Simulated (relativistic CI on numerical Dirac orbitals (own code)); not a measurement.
Energy levels of Og LXXIII

Method of calculation: Dirac-Coulomb-Breit CI, separate exchange-only KLI orbitals for each configuration, model QED (radiative potential, 1s self-energy scaled to tabulated hydrogen-like ionisation energies up to Z = 110 and extrapolated), unscaled Slater integrals (own radial code, finite nucleus).

CI space (outside the closed core [Ar] 3d10): 4s2 4p6 4d10, 4s2 4p6 4d9 4f, 4s2 4p5 4d10 4f, 4s2 4p6 4d9 5s, 4s 4p6 4d10 4f, 4s2 4p6 4d9 5p, 4s2 4p6 4d9 5d, 4s2 4p5 4d10 5s, 4p6 4d10 4f2, 4p6 4d9 4f3, 4p5 4d10 4f3, 4p6 4d9 4f2 5s, 4p6 4d9 4f2 5p, 4p6 4d9 4f2 5d. Double excitations out of closed p, d and f shells are left out; levels of such configurations are missing from the list, as are those of other unlisted configurations, and high levels can miss mixing partners. These lack a partner that the ground configuration has and come out too high: 4s2 4p5 4d10 5s.

```tsv
No.	Configuration	Term	J	E (eV)	%	Next component (%)	Landé g	jj configuration (%)
1	4s2 4p6 4d10	1S	0	0.00	100			closed (100)
2	4s2 4p6 4d9 4f	3P°	0	405.58	100			4d5/2^5 4f5/2 (100)
3	4s2 4p6 4d9 4f	3P°	1	413.46	64	36 3D°	1.126	4d5/2^5 4f5/2 (98)
4	4s2 4p6 4d9 4f	3H°	5	418.67	53	42 1H°	1.014	4d5/2^5 4f5/2 (100)
5	4s2 4p6 4d9 4f	3D°	2	421.16	52	29 3F°	1.038	4d5/2^5 4f5/2 (100)
6	4s2 4p6 4d9 4f	3F°	3	426.37	54	19 3G°	1.030	4d5/2^5 4f5/2 (100)
7	4s2 4p6 4d9 4f	3G°	4	427.29	51	27 1G°	1.014	4d5/2^5 4f5/2 (100)
8	4s2 4p6 4d9 4f	3H°	6	477.16	100		1.153	4d5/2^5 4f7/2 (100)
9	4s2 4p6 4d9 4f	1D°	2	479.68	51	32 3P°	1.121	4d5/2^5 4f7/2 (100)
10	4s2 4p6 4d9 4f	3F°	4	487.48	66	31 1G°	1.148	4d5/2^5 4f7/2 (100)
11	4s2 4p6 4d9 4f	3G°	5	490.76	82	17 1H°	1.151	4d5/2^5 4f7/2 (100)
12	4s2 4p6 4d9 4f	3D°	3	492.07	48	43 1F°	1.132	4d5/2^5 4f7/2 (99)
13	4s2 4p6 4d9 4f	3D°	1	515.59	44	29 3P°	0.913	4d5/2^5 4f7/2 (87)
14	4s2 4p6 4d9 4f	3H°	4	611.12	83	15 1G°	0.822	4d3/2^3 4d5/2^6 4f5/2 (100)
15	4s2 4p6 4d9 4f	3F°	2	615.93	53	37 1D°	0.849	4d3/2^3 4d5/2^6 4f5/2 (100)
16	4s2 4p6 4d9 4f	3G°	3	625.83	69	27 1F°	0.823	4d3/2^3 4d5/2^6 4f5/2 (100)
17	4s2 4p6 4d9 4f	1P°	1	666.38	72	20 3D°	0.924	4d3/2^3 4d5/2^6 4f5/2 (89)
18	4s2 4p6 4d9 4f	3P°	2	670.27	49	38 3D°	1.274	4d3/2^3 4d5/2^6 4f7/2 (100)
19	4s2 4p6 4d9 4f	3H°	5	676.37	46	41 1H°	1.028	4d3/2^3 4d5/2^6 4f7/2 (100)
20	4s2 4p6 4d9 4f	3F°	3	682.41	42	36 3D°	1.128	4d3/2^3 4d5/2^6 4f7/2 (100)
21	4s2 4p6 4d9 4f	3G°	4	684.50	47	27 1G°	1.061	4d3/2^3 4d5/2^6 4f7/2 (100)
22	4s2 4p5 4d10 4f	3D	1	1001.63	100		0.487	4p3/2^3 4f5/2 (100)
23	4s2 4p5 4d10 4f	3G	4	1010.26	54	42 1G	1.022	4p3/2^3 4f5/2 (100)
24	4s2 4p5 4d10 4f	3D	2	1012.61	51	45 3F	0.919	4p3/2^3 4f5/2 (98)
25	4s2 4p5 4d10 4f	3F	3	1016.79	50	23 3G	0.985	4p3/2^3 4f5/2 (100)
26	4s2 4p5 4d10 4f	3G	5	1068.43	100		1.186	4p3/2^3 4f7/2 (100)
27	4s2 4p5 4d10 4f	1F	3	1075.07	44	41 3D	1.128	4p3/2^3 4f7/2 (100)
28	4s2 4p5 4d10 4f	3F	4	1081.29	71	24 1G	1.166	4p3/2^3 4f7/2 (100)
29	4s2 4p5 4d10 4f	1D	2	1082.32	62	28 3D	1.001	4p3/2^3 4f7/2 (98)
30	4s2 4p6 4d9 5s	3D	3	1348.49	100		1.320	4d5/2^5 5s (100)
```

Energies count from the lowest computed level; ° marks odd parity. Filled j subshells are mostly left out of the jj labels.

The mean weight of the leading LS term, summed over parents, in these 30 levels is 65 %, and that of the leading jj configuration (from the same eigenvectors) 99 %, so jj coupling describes them better and the LS labels are nominal.

At this charge energies of transitions that change n are usually good to better than 1 %, and those within a shell (Δn = 0) to a few per cent.

LS names give the leading component of a level, which can be under half, so a name can repeat, a term be missing and a line seem to break the LS rules.

Timing: the run behind this needed 3.2 s of wall time on one thread of Arm Neoverse N1. The host was shared with other jobs.
